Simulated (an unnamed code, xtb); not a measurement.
One start, two levels: Cl3Cu3, start arrangement: zigzag chain, atoms in the order Cu-Cl-Cu-Cl-Cu-Cl.

```xyz
6

Cu    -1.5237    -3.7199    -3.0775
Cl    -0.9631    -1.5515    -2.4711
Cu    -0.2803    -1.0842    -0.3032
Cl     0.2803     1.0842     0.3032
Cu     0.9631     1.5515     2.4711
Cl     1.5237     3.7199     3.0775
```
Charge 0, spin multiplicity 1.

With GFN2-xTB (xtb) the first stationary point (very flat minimum (lowest mode 9 cm⁻¹; its symmetry is not resolved)) lies 153.8 kJ/mol below the start; the atoms rearrange to a network that is planar, 7 bonds (1 Cl with 1 neighbour, 2 Cl with 2 neighbours, 1 Cu with 2 neighbours, 1 Cu with 3 neighbours, 1 Cu with 4 neighbours); point group Cs.

### Question
What does PBE0-D3(BJ)/def2-TZVP, restricted in the unnamed code give from the same start?

### Answer
A different structure: the first stationary point (minimum) lies 397.0 kJ/mol below the start; the atoms rearrange to a network that is planar, 9 bonds (3 Cl with 2 neighbours, 3 Cu with 4 neighbours); point group D3h.
Bond lengths (Å): Cu1–Cl2 2.178, Cu1–Cu3 2.621, Cu1–Cu5 2.621, Cu1–Cl6 2.178, Cl2–Cu3 2.178, Cu3–Cl4 2.178, Cu3–Cu5 2.621, Cl4–Cu5 2.178, Cu5–Cl6 2.178; angles (°): Cl2–Cu1–Cu3 53.0, Cl2–Cu1–Cu5 113.0, Cl2–Cu1–Cl6 166.0, Cu3–Cu1–Cu5 60.0, Cu3–Cu1–Cl6 113.0, Cu5–Cu1–Cl6 53.0, Cu1–Cl2–Cu3 74.0, Cu1–Cu3–Cl2 53.0, Cu1–Cu3–Cl4 113.0, Cu1–Cu3–Cu5 60.0, Cl2–Cu3–Cl4 166.0, Cl2–Cu3–Cu5 113.0, Cl4–Cu3–Cu5 53.0, Cu3–Cl4–Cu5 74.0 (the first ones only).  Bonds are judged by distance (1.2 times the sum of covalent radii, 1.32 for bridging hydrogen, 1.5 where pieces are held stiffly; atoms across a flat four-ring of two O, N, S or halogen bridges, and doubly bridged s-block atoms, are not joined).
